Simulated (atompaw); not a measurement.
# copper (Cu) PAW (atompaw): all-electron and pseudo phase curves

```json
{
 "Element": "Cu",
 "Generator": "atompaw 4.2.0.5",
 "Type": "PAW",
 "Functional": "PBE",
 "Relativity": "scalar-relativistic",
 "Frozen core": "[Ne]",
 "Valence charge": "19",
 "Reference configuration": "3s2 3p6 3d10 4s0.5 4p0.5",
 "Partial waves": "3s (bound): rc 0.95 bohr; 4s (bound): rc 1.10 bohr; 3p (bound): rc 1.00 bohr; 4p (bound): rc 1.30 bohr; 3d (bound): rc 1.30 bohr; 3d channel at 3.1 Ry: rc 1.30 bohr",
 "Local potential": "bessel scheme, radius 0.95 bohr",
 "Core correction": "smooth core density matched at 0.80 bohr",
 "Augmentation charge": "sinc compensation charge, radius 1.25 bohr; PAW radius 1.30 bohr; waves and projectors: custom polynom2 7 10 vanderbiltortho"
}
```

The phase is arctan(r·u′/u) with u = r·R(r), unwrapped; energies in Ry, scanned from -11 to 5 Ry. A pole is an energy at which the radial function vanishes at the test radius. The pseudo phase is shifted by a multiple of π to meet the all-electron one at the reference energy, and phase errors are pseudo minus all-electron; the curves can meet again beyond the range given. Levels narrower than the energy grid can be missing from the lists of poles.

Question: For each channel, where are the poles, and over which energies does the pseudopotential scatter like the atom?

Answer:

```csv
channel,radius (bohr),reference energy (Ry),"poles, all-electron","poles, pseudo",unbroken range about the reference energy with phases within 0.05 rad,phase error 1 Ry above the reference energy (rad)
s,1.31,-0.40,-7.65,-7.65,the whole range,-0.000
p,1.31,-0.09,-4.27,-4.27,below 3.6,-0.001
d,1.31,-0.45,1.21,1.22,the whole range,+0.001
```

A Bessel basis up to 400 Ry misses an occupied level by 0.05 Ry, so cutoffs and ghosts were not judged.

Phases in the p channel:

```json
{"E (Ry)": "-11.00", "all-electron": "1.285", "pseudo": "1.280"}
{"E (Ry)": "-10.76", "all-electron": "1.278", "pseudo": "1.274"}
{"E (Ry)": "-10.52", "all-electron": "1.271", "pseudo": "1.267"}
{"E (Ry)": "-10.28", "all-electron": "1.264", "pseudo": "1.259"}
{"E (Ry)": "-10.04", "all-electron": "1.255", "pseudo": "1.251"}
{"E (Ry)": "-9.80", "all-electron": "1.246", "pseudo": "1.242"}
{"E (Ry)": "-9.56", "all-electron": "1.236", "pseudo": "1.231"}
{"E (Ry)": "-9.32", "all-electron": "1.224", "pseudo": "1.220"}
{"E (Ry)": "-9.08", "all-electron": "1.211", "pseudo": "1.206"}
{"E (Ry)": "-8.84", "all-electron": "1.196", "pseudo": "1.191"}
{"E (Ry)": "-8.60", "all-electron": "1.179", "pseudo": "1.174"}
{"E (Ry)": "-8.36", "all-electron": "1.158", "pseudo": "1.153"}
{"E (Ry)": "-8.12", "all-electron": "1.133", "pseudo": "1.128"}
{"E (Ry)": "-7.88", "all-electron": "1.102", "pseudo": "1.097"}
{"E (Ry)": "-7.64", "all-electron": "1.063", "pseudo": "1.058"}
{"E (Ry)": "-7.40", "all-electron": "1.013", "pseudo": "1.007"}
{"E (Ry)": "-7.16", "all-electron": "0.944", "pseudo": "0.938"}
{"E (Ry)": "-6.92", "all-electron": "0.845", "pseudo": "0.838"}
{"E (Ry)": "-6.68", "all-electron": "0.694", "pseudo": "0.686"}
{"E (Ry)": "-6.44", "all-electron": "0.450", "pseudo": "0.441"}
{"E (Ry)": "-6.20", "all-electron": "0.058", "pseudo": "0.051"}
{"E (Ry)": "-5.96", "all-electron": "-0.442", "pseudo": "-0.445"}
{"E (Ry)": "-5.72", "all-electron": "-0.860", "pseudo": "-0.861"}
{"E (Ry)": "-5.48", "all-electron": "-1.127", "pseudo": "-1.127"}
{"E (Ry)": "-5.24", "all-electron": "-1.292", "pseudo": "-1.292"}
{"E (Ry)": "-5.00", "all-electron": "-1.398", "pseudo": "-1.399"}
{"E (Ry)": "-4.76", "all-electron": "-1.472", "pseudo": "-1.473"}
{"E (Ry)": "-4.52", "all-electron": "-1.527", "pseudo": "-1.528"}
{"E (Ry)": "-4.28", "all-electron": "-1.569", "pseudo": "-1.569"}
{"E (Ry)": "-4.04", "all-electron": "-1.602", "pseudo": "-1.603"}
{"E (Ry)": "-3.80", "all-electron": "-1.630", "pseudo": "-1.631"}
{"E (Ry)": "-3.56", "all-electron": "-1.653", "pseudo": "-1.654"}
{"E (Ry)": "-3.32", "all-electron": "-1.673", "pseudo": "-1.674"}
{"E (Ry)": "-3.08", "all-electron": "-1.691", "pseudo": "-1.692"}
{"E (Ry)": "-2.84", "all-electron": "-1.707", "pseudo": "-1.708"}
{"E (Ry)": "-2.60", "all-electron": "-1.722", "pseudo": "-1.723"}
{"E (Ry)": "-2.36", "all-electron": "-1.736", "pseudo": "-1.736"}
{"E (Ry)": "-2.12", "all-electron": "-1.749", "pseudo": "-1.749"}
{"E (Ry)": "-1.88", "all-electron": "-1.761", "pseudo": "-1.762"}
{"E (Ry)": "-1.64", "all-electron": "-1.773", "pseudo": "-1.773"}
{"E (Ry)": "-1.40", "all-electron": "-1.784", "pseudo": "-1.785"}
{"E (Ry)": "-1.16", "all-electron": "-1.796", "pseudo": "-1.796"}
{"E (Ry)": "-0.92", "all-electron": "-1.807", "pseudo": "-1.807"}
{"E (Ry)": "-0.68", "all-electron": "-1.818", "pseudo": "-1.819"}
{"E (Ry)": "-0.44", "all-electron": "-1.830", "pseudo": "-1.830"}
{"E (Ry)": "-0.20", "all-electron": "-1.841", "pseudo": "-1.841"}
{"E (Ry)": "0.04", "all-electron": "-1.853", "pseudo": "-1.853"}
{"E (Ry)": "0.28", "all-electron": "-1.865", "pseudo": "-1.865"}
{"E (Ry)": "0.52", "all-electron": "-1.878", "pseudo": "-1.878"}
{"E (Ry)": "0.76", "all-electron": "-1.891", "pseudo": "-1.891"}
{"E (Ry)": "1.00", "all-electron": "-1.904", "pseudo": "-1.905"}
{"E (Ry)": "1.24", "all-electron": "-1.919", "pseudo": "-1.920"}
{"E (Ry)": "1.48", "all-electron": "-1.933", "pseudo": "-1.936"}
{"E (Ry)": "1.72", "all-electron": "-1.950", "pseudo": "-1.953"}
{"E (Ry)": "1.96", "all-electron": "-1.966", "pseudo": "-1.971"}
{"E (Ry)": "2.20", "all-electron": "-1.985", "pseudo": "-1.992"}
{"E (Ry)": "2.44", "all-electron": "-2.005", "pseudo": "-2.014"}
{"E (Ry)": "2.68", "all-electron": "-2.026", "pseudo": "-2.040"}
{"E (Ry)": "2.92", "all-electron": "-2.049", "pseudo": "-2.069"}
{"E (Ry)": "3.16", "all-electron": "-2.074", "pseudo": "-2.102"}
{"E (Ry)": "3.40", "all-electron": "-2.102", "pseudo": "-2.140"}
{"E (Ry)": "3.64", "all-electron": "-2.133", "pseudo": "-2.186"}
{"E (Ry)": "3.88", "all-electron": "-2.167", "pseudo": "-2.241"}
{"E (Ry)": "4.12", "all-electron": "-2.205", "pseudo": "-2.310"}
{"E (Ry)": "4.36", "all-electron": "-2.248", "pseudo": "-2.398"}
{"E (Ry)": "4.60", "all-electron": "-2.296", "pseudo": "-2.512"}
{"E (Ry)": "4.84", "all-electron": "-2.350", "pseudo": "-2.665"}
```

Timing: the atompaw run behind this took 5 s of wall time on one thread (processor not recorded).
